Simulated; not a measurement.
`C=C([SeH])BF` and `C=C(F)[SeH]` differ in one atom or group.

PBE0-D4/def2-TZVP geometries, multiplicity 1. Each molecule was computed in one conformer, which needn't be the lowest.

Scalar relativity is left out up to krypton. Spin–orbit coupling is left out; it splits and shifts lone-pair levels of the heavy atoms by tenths of an eV.

```tsv
property	`C=C([SeH])BF`
LUMO energy (B3LYP/def2-TZVPP) / eV	-2.03
size of the dipole moment (PBE/def2-TZVPP) / D	0.99
ideal-gas entropy at 298 K and 1 bar (rigid rotor, harmonic PBE0-D4/def2-TZVP) / J/(mol·K)	339
HOMO energy (PBE/def2-TZVPP) / eV	-5.58
LUMO energy (PBE0/def2-TZVPP) / eV	-1.83
HOMO–LUMO gap (B3LYP/def2-TZVPP) / eV	4.36
```

Q: What does the change do to each property? (An estimate is asked.)

A: The calculation gave: 
```csv
property,`C=C(F)[SeH]`,shift
LUMO energy (B3LYP/def2-TZVPP) / eV,-0.67,1.36
size of the dipole moment (PBE/def2-TZVPP) / D,0.73,-0.26
"ideal-gas entropy at 298 K and 1 bar (rigid rotor, harmonic PBE0-D4/def2-TZVP) / J/(mol·K)",306,-33
HOMO energy (PBE/def2-TZVPP) / eV,-5.80,-0.22
LUMO energy (PBE0/def2-TZVPP) / eV,-0.41,1.42
HOMO–LUMO gap (B3LYP/def2-TZVPP) / eV,6.05,1.69
```

With PBE0 the HOMO falls by 0.34 eV and the LUMO rises by 1.42 eV, so the gap widens by about 1.76 eV. PBE moves the HOMO by -0.22 eV and ωB97M-V by -0.40 eV. The zero-point energy changes by -36.7 kJ/mol with -6 modes. Dipoles are sizes alone; their direction can turn.

Positive LUMOs are unbound, so they and the gaps depend on the basis.

B3LYP here is the variant with VWN-RPA as its local correlation; programs differ in this.

Wall-clock times of runs on species here (7 to 9 atoms): PBE0-D4/def2-TZVPP single point (2 runs), 1.6 to 3 s each; B97M-V/def2-TZVPP single point (2 runs), 4.2 to 9 s each; wB97M-V/def2-TZVPP single point (2 runs), 6 to 12 s each; PBE0-D4/def2-TZVP relaxation (2 runs), 17 to 28 s each; PBE0-D4/def2-TZVP vibrational analysis (2 runs), 60 s to 2.3 min each. They ran on 4 threads of Arm Neoverse V1 (where recorded). Some hosts were shared with other jobs. The program was a development build.
